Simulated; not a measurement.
def2 core potentials replace the inner electrons of Sn.

Cartesian coordinates (Å):
```xyz
59

Sn     2.6151    -0.0804    -0.9735
Sn     1.0188     2.7586    -0.5815
Sn    -2.2460     2.7672    -0.9832
Sn    -3.8918    -0.0376    -0.4965
Sn    -2.2794    -2.8742    -0.8976
Sn     0.9869    -2.8903    -0.4854
O      1.9753     1.2874     0.5321
O     -0.7417     2.8640     0.5307
O     -3.0459     1.5407     0.5674
O     -3.0660    -1.5909     0.6169
O     -0.7812    -2.9338     0.6166
O      1.9515    -1.3827     0.5704
Sn     1.3809    -0.0273     2.1740
Sn    -1.5752     1.6938     2.1389
Sn    -1.5903    -1.7122     2.1892
O     -0.5959    -0.0259     1.3540
O      0.3060     1.6056     3.1725
O     -2.4343     0.0130     3.1865
O      0.3478    -1.7092     3.1359
O      1.8048     1.4775    -2.0988
O     -0.4855     2.8168    -2.0955
O     -3.2200     1.2623    -2.0496
O     -3.2371    -1.3920    -2.0091
O     -0.5167    -2.9799    -2.0034
O      1.7879    -1.6665    -2.0471
Sn     0.3353     1.5937    -3.6666
Sn    -2.6287    -0.0937    -3.6154
Sn     0.3175    -1.8170    -3.6094
O     -0.6533    -0.0919    -2.8163
O     -1.5910     1.5008    -4.6303
O     -1.6079    -1.7305    -4.5783
O      1.1838    -0.1319    -4.6422
H      4.3187    -0.0913    -1.1271
H      1.8675     4.2401    -0.4876
H     -3.0918     4.2442    -1.1368
H     -5.5936    -0.0230    -0.3407
H     -3.1431    -4.3448    -1.0057
H      1.8213    -4.3752    -0.3454
H     -2.3039     2.9528     3.0523
H     -2.3354    -2.9160     3.1613
H      0.6962     2.3531     3.6643
H     -3.2394     0.0291     3.7393
H      0.4686    -1.9616     4.0715
H      1.0449     2.8092    -4.6492
H     -4.0598    -0.0994    -4.5629
H      1.0128    -3.0677    -4.5576
H     -1.9407     2.0944    -5.3220
H     -1.9698    -2.3475    -5.2428
H      1.9255    -0.1458    -5.2772
C      3.2507     0.0198     3.3294
C      3.6703     1.4670     3.5656
C      3.1200    -0.8157     4.5987
H      3.9417    -0.4734     2.6134
H      4.6812     1.4896     4.0263
H      2.9915     1.9861     4.2734
H      3.7182     2.0525     2.6265
H      2.3624    -0.4013     5.2960
H      2.8734    -1.8751     4.3876
H      4.0885    -0.8132     5.1436
```
Charge +2, spin multiplicity 1.

What is the computed HOMO–LUMO gap, LUMO and HOMO (PBE0-D3(BJ)/def2-SVP // PBE-D3(BJ)/def2-SVP)?


```
Item               Value
-------------  ---------
HOMO–LUMO gap    5.02 eV
LUMO            -7.41 eV
HOMO           -12.43 eV
```
